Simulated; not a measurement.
Relaxation of C3H9OSi (intended: SMILES CO[Si](C)C; every atom displaced at random, sigma 0.30 A). Method: PBE0/def2-TZVP, unrestricted as run.

Input:
```yaml
crystal:
  periodic: [false, false, false]
  atoms:
    - { symbol: C, position_ang: [2.2762, -0.6852, 0.3841] }
    - { symbol: O, position_ang: [1.3207, 0.5685, -0.602] }
    - { symbol: Si, position_ang: [-0.5274, 0.4619, -1.7522] }
    - { symbol: C, position_ang: [-1.1883, 0.9338, 1.0587] }
    - { symbol: C, position_ang: [-1.2581, -1.2759, -0.9578] }
    - { symbol: H, position_ang: [1.6751, -1.2959, -0.1435] }
    - { symbol: H, position_ang: [1.8102, 0.075, 1.1142] }
    - { symbol: H, position_ang: [2.9656, -0.9217, 0.6371] }
    - { symbol: H, position_ang: [-1.7552, 2.1218, 0.3808] }
    - { symbol: H, position_ang: [-0.5929, 1.5987, 1.3542] }
    - { symbol: H, position_ang: [0.1254, 2.7177, 0.7921] }
    - { symbol: H, position_ang: [-1.0704, -1.8654, 0.5644] }
    - { symbol: H, position_ang: [-0.9628, -1.8605, -1.6525] }
    - { symbol: H, position_ang: [-2.8181, -0.5728, -1.1777] }
basis:
  gaussian: { orbitals: def2-TZVP }
hamiltonian:
  xc: pbe0
magnetization:
  spin_polarized: true
  initial_magnetization: 1
relax:
  f_tol: 0.004
  max_steps: 150
  escape_saddle: false
```

Output:

```
[...]
relax step  54: F+E_penalty+E_count = -13175.47338096 eV  Δ(F+E_penalty+E_count) = +7.322e-3 eV  max|allowed force component| = 4.088e-1 eV/Å  Δτ_max = 0.0318 Å  (33 SCF iters, rejected (line search))
these checks for a lower state are left out or cut short: starts, cluster_reference, orbital_swaps, neighbouring_geometries, increment
integrals: 0.14 GiB planned
1355 factors; their error is unknown
mean field: 1.68 GiB planned
mean field -13175.48091166 eV, -484.1899928418 hartree, gradient 9.0e-6 eV, S^2 0.751762; 0 other end points of the search recorded, 0 dependent functions left out
the calculation of the forces begins
reference -13175.48094797 eV, -484.1899941762 hartree; 25, 24 occupied and 190, 191 virtual orbitals, 1355 factors
relax step  55: F+E_penalty+E_count = -13175.48091166 eV  Δ(F+E_penalty+E_count) = -2.090e-4 eV  max|allowed force component| = 1.276e-2 eV/Å  Δτ_max = 0.0156 Å  (33 SCF iters, accepted)
these checks for a lower state are left out or cut short: starts, cluster_reference, orbital_swaps, neighbouring_geometries, increment
integrals: 0.14 GiB planned
1355 factors; their error is unknown
mean field: 1.68 GiB planned
mean field evaluation 480: about -13175.4813 eV, gradient 1.5e-5 eV
mean field -13175.48130266 eV, -484.1900072109 hartree, gradient 1.5e-5 eV, S^2 0.751760; 0 other end points of the search recorded, 0 dependent functions left out
the calculation of the forces begins
reference -13175.48133902 eV, -484.1900085470 hartree; 25, 24 occupied and 190, 191 virtual orbitals, 1355 factors
relax step  56: F+E_penalty+E_count = -13175.48130266 eV  Δ(F+E_penalty+E_count) = -3.910e-4 eV  max|allowed force component| = 6.671e-2 eV/Å  Δτ_max = 0.0763 Å  (32 SCF iters, accepted)
these checks for a lower state are left out or cut short: starts, cluster_reference, orbital_swaps, neighbouring_geometries, increment
integrals: 0.14 GiB planned
1355 factors; their error is unknown
mean field: 1.68 GiB planned
mean field -13175.48151116 eV, -484.1900148731 hartree, gradient 2.5e-5 eV, S^2 0.751759; 0 other end points of the search recorded, 0 dependent functions left out
the calculation of the forces begins
reference -13175.48154751 eV, -484.1900162089 hartree; 25, 24 occupied and 190, 191 virtual orbitals, 1355 factors
relax step  57: F+E_penalty+E_count = -13175.48151116 eV  Δ(F+E_penalty+E_count) = -2.085e-4 eV  max|allowed force component| = 3.097e-2 eV/Å  Δτ_max = 0.0063 Å  (27 SCF iters, accepted)
these checks for a lower state are left out or cut short: starts, cluster_reference, orbital_swaps, neighbouring_geometries, increment
integrals: 0.14 GiB planned
1355 factors; their error is unknown
mean field: 1.67 GiB planned
mean field -13175.48153294 eV, -484.1900156733 hartree, gradient 9.6e-6 eV, S^2 0.751760; 0 other end points of the search recorded, 0 dependent functions left out
the calculation of the forces begins
reference -13175.48156930 eV, -484.1900170096 hartree; 25, 24 occupied and 190, 191 virtual orbitals, 1355 factors
relax step  58: F+E_penalty+E_count = -13175.48153294 eV  Δ(F+E_penalty+E_count) = -2.177e-5 eV  max|allowed force component| = 2.365e-2 eV/Å  Δτ_max = 0.0049 Å  (27 SCF iters, accepted)
these checks for a lower state are left out or cut short: starts, cluster_reference, orbital_swaps, neighbouring_geometries, increment
integrals: 0.14 GiB planned
1355 factors; their error is unknown
mean field: 1.68 GiB planned
mean field -13175.48172786 eV, -484.1900228364 hartree, gradient 8.7e-6 eV, S^2 0.751759; 0 other end points of the search recorded, 0 dependent functions left out
the calculation of the forces begins
reference -13175.48176421 eV, -484.1900241723 hartree; 25, 24 occupied and 190, 191 virtual orbitals, 1355 factors
relax step  59: F+E_penalty+E_count = -13175.48172786 eV  Δ(F+E_penalty+E_count) = -1.949e-4 eV  max|allowed force component| = 1.967e-2 eV/Å  Δτ_max = 0.0366 Å  (33 SCF iters, accepted)
these checks for a lower state are left out or cut short: starts, cluster_reference, orbital_swaps, neighbouring_geometries, increment
integrals: 0.14 GiB planned
1355 factors; their error is unknown
mean field: 1.67 GiB planned
mean field -13175.48182367 eV, -484.1900263576 hartree, gradient 8.6e-6 eV, S^2 0.751760; 0 other end points of the search recorded, 0 dependent functions left out
the calculation of the forces begins
reference -13175.48186000 eV, -484.1900276928 hartree; 25, 24 occupied and 190, 191 virtual orbitals, 1355 factors
relax step  60: F+E_penalty+E_count = -13175.48182367 eV  Δ(F+E_penalty+E_count) = -9.582e-5 eV  max|allowed force component| = 2.185e-2 eV/Å  Δτ_max = 0.0342 Å  (33 SCF iters, accepted)
these checks for a lower state are left out or cut short: starts, cluster_reference, orbital_swaps, neighbouring_geometries, increment
integrals: 0.14 GiB planned
1355 factors; their error is unknown
mean field: 1.68 GiB planned
mean field evaluation 512: about -13175.4819 eV, gradient 9.7e-6 eV
mean field -13175.48185498 eV, -484.1900275083 hartree, gradient 9.7e-6 eV, S^2 0.751760; 0 other end points of the search recorded, 0 dependent functions left out
the calculation of the forces begins
reference -13175.48189130 eV, -484.1900288430 hartree; 25, 24 occupied and 190, 191 virtual orbitals, 1355 factors
relax step  61: F+E_penalty+E_count = -13175.48185498 eV  Δ(F+E_penalty+E_count) = -3.131e-5 eV  max|allowed force component| = 1.273e-2 eV/Å  Δτ_max = 0.0141 Å  (33 SCF iters, accepted)
these checks for a lower state are left out or cut short: starts, cluster_reference, orbital_swaps, neighbouring_geometries, increment
integrals: 0.14 GiB planned
1355 factors; their error is unknown
mean field: 1.67 GiB planned
mean field -13175.48187228 eV, -484.1900281437 hartree, gradient 9.9e-6 eV, S^2 0.751762; 0 other end points of the search recorded, 0 dependent functions left out
the calculation of the forces begins
reference -13175.48190857 eV, -484.1900294777 hartree; 25, 24 occupied and 190, 191 virtual orbitals, 1355 factors
relax step  62: F+E_penalty+E_count = -13175.48187228 eV  Δ(F+E_penalty+E_count) = -1.729e-5 eV  max|allowed force component| = 8.030e-3 eV/Å  Δτ_max = 0.0120 Å  (33 SCF iters, accepted)
these checks for a lower state are left out or cut short: starts, cluster_reference, orbital_swaps, neighbouring_geometries, increment
integrals: 0.14 GiB planned
1355 factors; their error is unknown
mean field: 1.67 GiB planned
mean field -13175.48187686 eV, -484.1900283124 hartree, gradient 9.4e-6 eV, S^2 0.751762; 0 other end points of the search recorded, 0 dependent functions left out
the calculation of the forces begins
reference -13175.48191316 eV, -484.1900296464 hartree; 25, 24 occupied and 190, 191 virtual orbitals, 1355 factors
relax step  63: F+E_penalty+E_count = -13175.48187686 eV  Δ(F+E_penalty+E_count) = -4.589e-6 eV  max|allowed force component| = 1.873e-3 eV/Å  Δτ_max = 0.0008 Å  (26 SCF iters, accepted)
integrals: 0.14 GiB planned
1355 factors; their error is unknown
mean field: 1.67 GiB planned
mean field evaluation 544: about -13175.4819 eV, gradient 2.3e-4 eV
mean field -13175.48187686 eV, -484.1900283124 hartree, gradient 1.0e-5 eV, S^2 0.751762; 1 other end points of the search recorded, 0 dependent functions left out
the calculation of the forces begins
reference -13175.48191316 eV, -484.1900296464 hartree; 25, 24 occupied and 190, 191 virtual orbitals, 1355 factors
Total energy: -13175.48191316 eV, -484.1900296464 hartree
Atom 0 at     2.137087    -0.790673     0.004958 Å, force     0.000874    -0.000045    -0.000136 eV/Å
Atom 1 at     1.233990     0.256104     0.257068 Å, force    -0.001482     0.000659    -0.001178 eV/Å
Atom 2 at    -0.215160     0.457829    -0.516436 Å, force     0.001873    -0.000546     0.001504 eV/Å
Atom 3 at    -1.017853     1.923573     0.320806 Å, force     0.000039     0.000172    -0.000147 eV/Å
Atom 4 at    -1.273117    -1.089215    -0.371548 Å, force     0.000305     0.000100    -0.000225 eV/Å
Atom 5 at     2.454832    -0.807071    -1.044027 Å, force    -0.000021     0.000156    -0.000478 eV/Å
Atom 6 at     1.704745    -1.767417     0.251375 Å, force    -0.000630    -0.000789     0.000241 eV/Å
Atom 7 at     3.020264    -0.640145     0.628983 Å, force     0.000479     0.000236     0.000452 eV/Å
Atom 8 at    -1.984176     2.148713    -0.136135 Å, force    -0.000581     0.000389    -0.000017 eV/Å
Atom 9 at    -1.177907     1.709617     1.382760 Å, force    -0.000062    -0.000119    -0.000005 eV/Å
Atom 10 at    -0.386550     2.810486     0.242500 Å, force    -0.000143    -0.000465    -0.000099 eV/Å
Atom 11 at    -1.438756    -1.340512     0.682024 Å, force    -0.000108    -0.000043     0.000500 eV/Å
Atom 12 at    -0.811356    -1.948751    -0.861813 Å, force    -0.000089     0.000071    -0.000132 eV/Å
Atom 13 at    -2.246043    -0.922539    -0.840618 Å, force    -0.000453     0.000223    -0.000280 eV/Å
Dipole moment:    -0.057684    -0.188887     0.016317 e Å
```

Vibrations at the relaxed geometry, end of the output:

```
Atom 6 at     1.704745    -1.767417     0.251375 Å, force    -0.000577    -0.000971     0.000174 eV/Å
Atom 7 at     3.020264    -0.640145     0.628983 Å, force     0.000471     0.000220     0.000439 eV/Å
Atom 8 at    -1.984176     2.148713    -0.136135 Å, force    -0.000550     0.000371    -0.000008 eV/Å
Atom 9 at    -1.177907     1.709617     1.382760 Å, force    -0.000135    -0.000074     0.000031 eV/Å
Atom 10 at    -0.386550     2.810486     0.242500 Å, force    -0.000121    -0.000486    -0.000091 eV/Å
Atom 11 at    -1.438756    -1.340512     0.682024 Å, force    -0.000101    -0.000025     0.000516 eV/Å
Atom 12 at    -0.811356    -1.948751    -0.861813 Å, force    -0.000021     0.000121    -0.000130 eV/Å
Atom 13 at    -2.246043    -0.922539    -0.840618 Å, force    -0.000466     0.000212    -0.000271 eV/Å
Dipole moment:    -0.057675    -0.188882     0.016318 e Å
Vibrations: 66.70 87.57 130.90 150.33 154.80 194.86 271.22 298.45 621.38 675.82 711.29 735.60 780.96 829.56 857.73 1150.46 1179.89 1211.50 1256.31 1264.47 1435.28 1439.93 1442.86 1453.41 1479.01 1495.09 1497.03 3011.38 3033.97 3040.72 3070.70 3113.62 3118.43 3124.58 3138.39 3146.41 cm⁻¹, zero-point energy 3.141178 eV
```

Outcome: the intended bonds are there; minimum. On the way the run lingered on a plateau 2.26 kcal/mol above its end. <S²> = 0.75. Bonds are judged by distance (1.2 times the sum of covalent radii, 1.32 for bridging hydrogen, 1.5 where pieces are held stiffly; atoms across a flat four-ring of two O, N, S or halogen bridges, and doubly bridged s-block atoms, are not joined).
